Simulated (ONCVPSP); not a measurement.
**Before and after: ONCV potential for Th (Z = 90)**

```
Element                 : Th
Generator               : ONCVPSP 4.0.1
Type                    : optimised norm-conserving Vanderbilt (ONCV)
Functional              : PBEsol
Relativity              : scalar-relativistic
Frozen core             : [Xe] 4f14 5d10
Valence charge          : 12
Reference configuration : 6s2 6p6 6d2 7s2
Partial waves           : 6s+7s: rc 2.85 bohr, ncon 4, nbas 8, qcut 4.3 1/bohr, 3 projectors, debl 0.5 Ha; 6p: rc 3.00 bohr, ncon 3, nbas 6, qcut 3.5 1/bohr, 2 projectors, debl 3.7 Ha; 6d: rc 4.00 bohr, ncon 4, nbas 9, qcut 3.7 1/bohr, 2 projectors, debl 3.4 Ha; f scattering state at 0.36 Ha: rc 4.05 bohr, ncon 4, nbas 7, qcut 3 1/bohr, 2 projectors, debl 0.7 Ha
Local potential         : polynomial inside 2.70 bohr (lpopt 5, dvloc0 2 Ha)
Core correction         : Teter function fitted to the true core (icmod 2), fcfact 0.45
```

In the f channel the program set the typed energies aside and used -0.141, 0.559 Ha.

All-electron outer shells of the reference configuration (PBEsol, scalar-relativistic, ld1.x):

| shell | level (eV) | outermost node (bohr) | outermost maximum (bohr) |
| --- | --- | --- | --- |
| 6s | -45.96 | 0.81 | 1.40 |
| 6p | -23.35 | 0.93 | 1.67 |
| 7s | -4.45 | 1.82 | 3.53 |
| 6d | -3.10 | 1.13 | 2.43 |

Change: d: qcut 4.3.

Cutoffs: the cutoffs (Ha) at which the residual kinetic energy of the hardest occupied pseudo-wave falls to 1 and 0.1 mHa per electron; they do not see the model core or the augmentation charge, which bear on the density cutoff. Errors are all-electron minus pseudo energies relative to the spin-unpolarised reference configuration.

Predict the effect on cutoff, ghosts and configuration errors.

The potential gets neither clearly harder nor softer (6.1 Ha and 7.8 Ha → 6.1 Ha and 7.8 Ha); of the 4 tests that both files solve, the error grows in 0 and shrinks in 4 by more than 15 % and 0.3 meV (median size 30.1 → 17.8 meV); the range in which the d phases agree widens (upper end 0.3 → 2.3); neither file shows a bound ghost.

```csv
quantity,base,changed
"cutoff, loose",6.1 Ha,6.1 Ha
"cutoff, tight",7.8 Ha,7.8 Ha
loose cutoff by channel,"s 6.1 Ha, p 4.4 Ha, d 4.2 Ha","s 6.1 Ha, p 4.4 Ha, d 4.6 Ha"
bound ghosts,none,none
GHOST(+) flags under 300 eV,none,none
"error for 6s2 6p6 6d2 7s1, meV [ΔE 6.93 eV]",-6.7,-5.0
"error for 6s2 6p6 6d2 7s0, meV [ΔE 19.13 eV]",-32,-21
"error for 6s2 6p6 6d1 7s0, meV [ΔE 37.95 eV]",-28,-14
"error for 6s2 6p5 6d2 7s2, meV [ΔE 27.66 eV]",-104,-81
s: phases at 2.89 bohr within 0.05 rad from the reference energy up to (Ha; the scan ends near 5),3.4,3.4
p: phases at 3.05 bohr within 0.05 rad from the reference energy up to (Ha; the scan ends near 5),3.6,3.6
d: phases at 4.06 bohr within 0.05 rad from the reference energy up to (Ha; the scan ends near 5),0.3,2.3
f: phases at 4.11 bohr within 0.05 rad from the reference energy up to (Ha; the scan ends near 5),1.2,1.2
"rms error of d²Exc/dni dnj with the model core, mHa",1.17,1.18
```

Base: The cutoffs count occupied waves only; projector 2 of the f channel, the hardest unoccupied one, needs 16 Ha at the loose tolerance. Changed file: The cutoffs count occupied waves only; projector 2 of the f channel, the hardest unoccupied one, needs 16 Ha at the loose tolerance.

Run times: of two timed runs behind this, the shorter needed 5.6 s of wall time and the longer 5.7 s, on one thread (processor not recorded).
